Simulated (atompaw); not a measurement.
Before and after: PAW (atompaw) potential for uranium (U)

```
Element                 : U
Generator               : atompaw 4.2.0.5
Type                    : PAW
Functional              : PBEsol
Relativity              : scalar-relativistic
Frozen core             : [Rn]
Valence charge          : 6
Reference configuration : 5f3 6d1 7s1 7p1
Partial waves           : 7s (bound): rc 3.00 bohr; 7s channel at 2.35 Ry: rc 3.00 bohr; 7p (bound): rc 3.00 bohr; 7p channel at 0.55 Ry: rc 3.00 bohr; 6d (bound): rc 3.00 bohr; 6d channel at 1.2 Ry: rc 3.00 bohr; 5f (bound): rc 2.00 bohr; 5f channel at 1.95 Ry: rc 3.00 bohr
Local potential         : ultrasoft scheme with l = 4 at -0.5 Ry, radius 2.60 bohr
Core correction         : smooth core density matched at 2.10 bohr
Augmentation charge     : sinc compensation charge, radius 2.50 bohr; PAW radius 3.00 bohr; waves and projectors: custom polynom2 7 10 vanderbiltortho
```

Change: wave 7p channel at 0.55 Ry: rc 3.00 bohr becomes 7p channel at 9.62 Ry: rc 3.00 bohr.

Cutoffs: the cutoffs (Ry, on a coarse ladder) from which the occupation-weighted sum of valence levels, in a spherical-Bessel basis at the reference potential, stays within 10 and 1 mRy of its value at 400 Ry; they do not see the model core or the augmentation charge, which bear on the density cutoff.

Q: What does the change do?

A: The potential gets neither clearly harder nor softer (25 Ry and 110 Ry → 25 Ry and 110 Ry); the bound ghosts move from p, s to s; the range in which the p phases agree narrows (upper end 4.2 → 0.2).

| quantity | base | changed |
| --- | --- | --- |
| cutoff, loose | 25 Ry | 25 Ry |
| cutoff, tight | 110 Ry | 110 Ry |
| bound ghosts | p, s | s |
| s: phases at 3.01 bohr within 0.05 rad from the reference energy up to (Ry; the scan ends near 5) | 4.2 | 4.2 |
| p: phases at 3.01 bohr within 0.05 rad from the reference energy up to (Ry; the scan ends near 5) | 4.2 | 0.2 |
| d: phases at 3.01 bohr within 0.05 rad from the reference energy up to (Ry; the scan ends near 5) | to the end of the scan | to the end of the scan |
| f: phases at 3.01 bohr within 0.05 rad from the reference energy up to (Ry; the scan ends near 5) | to the end of the scan | to the end of the scan |
| lowest overlap eigenvalue by channel | s 0.33, p 0.71, d 0.87, f 0.80 | s 0.33, p 1.00, d 0.87, f 0.80 |

 A true bound ghost makes a file unfit for plane-wave use even where its test errors are small: the radial tests pick states by their node count and pass the ghost by. The cutoffs see the waves, projectors and local potential, not the compensation charge or the core.

Cost: of two timed runs behind this, the shorter took 9.8 s of wall time and the longer 10 s, on one thread (processor not recorded).
